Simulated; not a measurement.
Input file:

```yaml
crystal:
  periodic: [false, false, false]
  atoms:
    - { symbol: O, position_ang: [0.362, 0.9445, -1.2602] }
    - { symbol: Sn, position_ang: [0.0952, -0.2192, 0.2841] }
    - { symbol: Cl, position_ang: [1.7878, -1.8216, 0.2626] }
    - { symbol: Cl, position_ang: [-1.9139, -1.289, 0.1515] }
    - { symbol: H, position_ang: [-0.4684, 1.5856, -1.245] }
    - { symbol: H, position_ang: [0.1795, 0.7357, 1.7609] }
basis:
  gaussian: { orbitals: def2-SVP }
hamiltonian:
  xc: b3lyp
  dispersion: d4
relax:
  f_tol: 0.015
  max_steps: 40
```

Run as:

```bash
$ dft run input.yaml --threads 1 --pin off --max-ram 2048MiB --backend cpu --events-out ev --progress --plain --runs-dir out
```

Hardware: 1 thread of Intel(R) Xeon(R) Processor @ 2.70GHz, with other jobs on the host.

Q: Roughly how long does this run take, and how much memory?

A: 89 s, with a peak of 0.2 GiB, for 16 ionic steps.
